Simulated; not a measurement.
Reaction (formal exchange of groups at the Si–Sb bond): `[SiH3][Sb]([SiH3])[Cl]` + `CCO` → `CC(O)[SiH3]` + `[SiH3][SbH][Cl]`

Program: an electronic-structure code. Geometries: PBE0-D4/def2-TZVP. ΔE: electronic, gas phase. CCSD(T)/CBS is the MP2 limit (def2-TZVPP, def2-QZVPP) plus CCSD(T) − MP2 in def2-TZVPP, frozen cores. Functionals use def2-TZVPP. B3LYP here is the variant with VWN-RPA as its local correlation; programs differ in this. HSE06 is defined as in plane-wave codes. def2 core potentials past Kr. For Sb outer-core shells are correlated without core-valence functions, which leaves a few kJ/mol of doubt a bond. One conformer a species, not always the lowest.

```json
{"level": "LDA (SPW92)", "ΔE (kcal/mol)": "14.4", "difference from CCSD(T)/CBS": "-1.0"}
{"level": "PBE-D4", "ΔE (kcal/mol)": "16.2", "difference from CCSD(T)/CBS": "0.8"}
{"level": "revPBE-D4", "ΔE (kcal/mol)": "15.6", "difference from CCSD(T)/CBS": "0.2"}
{"level": "BLYP-D4", "ΔE (kcal/mol)": "14.7", "difference from CCSD(T)/CBS": "-0.7"}
{"level": "r2SCAN-D4", "ΔE (kcal/mol)": "15.2", "difference from CCSD(T)/CBS": "-0.2"}
{"level": "B97M-V", "ΔE (kcal/mol)": "13.4", "difference from CCSD(T)/CBS": "-2.0"}
{"level": "PBE0-D4", "ΔE (kcal/mol)": "16.3", "difference from CCSD(T)/CBS": "0.9"}
{"level": "B3LYP-D4", "ΔE (kcal/mol)": "15.0", "difference from CCSD(T)/CBS": "-0.4"}
{"level": "r2SCANh-D4", "ΔE (kcal/mol)": "15.3", "difference from CCSD(T)/CBS": "-0.1"}
{"level": "r2SCAN0-D4", "ΔE (kcal/mol)": "15.6", "difference from CCSD(T)/CBS": "0.2"}
{"level": "HSE06-D4", "ΔE (kcal/mol)": "16.4", "difference from CCSD(T)/CBS": "1.0"}
{"level": "BHLYP-D4", "ΔE (kcal/mol)": "15.5", "difference from CCSD(T)/CBS": "0.1"}
{"level": "ωB97X-V", "ΔE (kcal/mol)": "13.9", "difference from CCSD(T)/CBS": "-1.5"}
{"level": "ωB97M-V", "ΔE (kcal/mol)": "13.8", "difference from CCSD(T)/CBS": "-1.6"}
{"level": "PBE-QIDH", "ΔE (kcal/mol)": "15.7", "difference from CCSD(T)/CBS": "0.3"}
{"level": "PBE", "ΔE (kcal/mol)": "15.6", "difference from CCSD(T)/CBS": "0.2"}
{"level": "BLYP", "ΔE (kcal/mol)": "13.9", "difference from CCSD(T)/CBS": "-1.5"}
{"level": "r2SCAN", "ΔE (kcal/mol)": "15.0", "difference from CCSD(T)/CBS": "-0.4"}
{"level": "PBE0", "ΔE (kcal/mol)": "15.8", "difference from CCSD(T)/CBS": "0.4"}
{"level": "B3LYP", "ΔE (kcal/mol)": "14.1", "difference from CCSD(T)/CBS": "-1.3"}
{"level": "r2SCANh", "ΔE (kcal/mol)": "15.2", "difference from CCSD(T)/CBS": "-0.2"}
{"level": "r2SCAN0", "ΔE (kcal/mol)": "15.4", "difference from CCSD(T)/CBS": "0.0"}
{"level": "HSE06", "ΔE (kcal/mol)": "15.8", "difference from CCSD(T)/CBS": "0.4"}
{"level": "BHLYP", "ΔE (kcal/mol)": "13.9", "difference from CCSD(T)/CBS": "-1.5"}
{"level": "CAM-B3LYP", "ΔE (kcal/mol)": "12.8", "difference from CCSD(T)/CBS": "-2.6"}
{"level": "LC-ωPBE", "ΔE (kcal/mol)": "14.1", "difference from CCSD(T)/CBS": "-1.3"}
{"level": "RPA@PBE/def2-TZVPP", "ΔE (kcal/mol)": "13.0", "difference from CCSD(T)/CBS": "-2.4"}
{"level": "HF/def2-SVP", "ΔE (kcal/mol)": "14.4", "difference from CCSD(T)/CBS": "-1.0"}
{"level": "MP2/def2-SVP", "ΔE (kcal/mol)": "14.4", "difference from CCSD(T)/CBS": "-1.0"}
{"level": "CCSD/def2-SVP", "ΔE (kcal/mol)": "13.9", "difference from CCSD(T)/CBS": "-1.5"}
{"level": "CCSD(T)/def2-SVP", "ΔE (kcal/mol)": "13.9", "difference from CCSD(T)/CBS": "-1.5"}
{"level": "HF/def2-TZVPP", "ΔE (kcal/mol)": "13.7", "difference from CCSD(T)/CBS": "-1.7"}
{"level": "MP2/def2-TZVPP", "ΔE (kcal/mol)": "15.4", "difference from CCSD(T)/CBS": "0.0"}
{"level": "SCS-MP2/def2-TZVPP", "ΔE (kcal/mol)": "14.4", "difference from CCSD(T)/CBS": "-1.0"}
{"level": "CCSD/def2-TZVPP", "ΔE (kcal/mol)": "13.9", "difference from CCSD(T)/CBS": "-1.5"}
{"level": "CCSD(T)/def2-TZVPP", "ΔE (kcal/mol)": "14.1", "difference from CCSD(T)/CBS": "-1.3"}
{"level": "MP2/def2-QZVPP", "ΔE (kcal/mol)": "16.1", "difference from CCSD(T)/CBS": "0.7"}
{"level": "SCS-MP2/def2-QZVPP", "ΔE (kcal/mol)": "15.0", "difference from CCSD(T)/CBS": "-0.4"}
{"level": "HF/CBS(def2)", "ΔE (kcal/mol)": "13.5", "difference from CCSD(T)/CBS": "-1.9"}
{"level": "CCSD/CBS(def2)", "ΔE (kcal/mol)": "15.1", "difference from CCSD(T)/CBS": "-0.3"}
{"level": "CCSD(T)/CBS", "ΔE (kcal/mol)": "15.4", "difference from CCSD(T)/CBS": "0"}
```

Largest T1 diagnostic among the species: 0.013.

The D4 term adds +0.9 kcal/mol with B3LYP and +0.5 kcal/mol with PBE0; it sums over pairs of atoms, weighted by their polarisabilities, and B3LYP, whose exchange is more repulsive, gets the larger term. At CCSD(T), def2-SVP lies −1.5 kcal/mol from the extrapolated value and def2-TZVPP −1.3 kcal/mol.

CCSD(T)/CBS has its own doubt, a few kJ/mol and more with outer-core shells, so smaller differences from it don't rank the levels.

Wall times of runs on species here (7 to 12 atoms): BLYP-D4/def2-TZVPP single point (4 runs), 0.7 to 2.9 s each; PBE-D4/def2-TZVPP single point (4 runs), 0.85 to 3.3 s each; B3LYP-D4/def2-TZVPP single point (4 runs), 1.3 to 8.5 s each; r2SCAN0-D4/def2-TZVPP single point (4 runs), 1.6 to 9 s each; PBE0-D4/def2-TZVP relaxation (4 runs), 8 to 38 s each; PBE0-D4/def2-TZVP vibrational analysis (4 runs), 32 s to 3.7 min each. They ran on 2 to 4 threads of various AMD EPYC, Arm Neoverse and Intel Xeon processors (where recorded). Some hosts were shared, so the times are rough. The program was a development build.
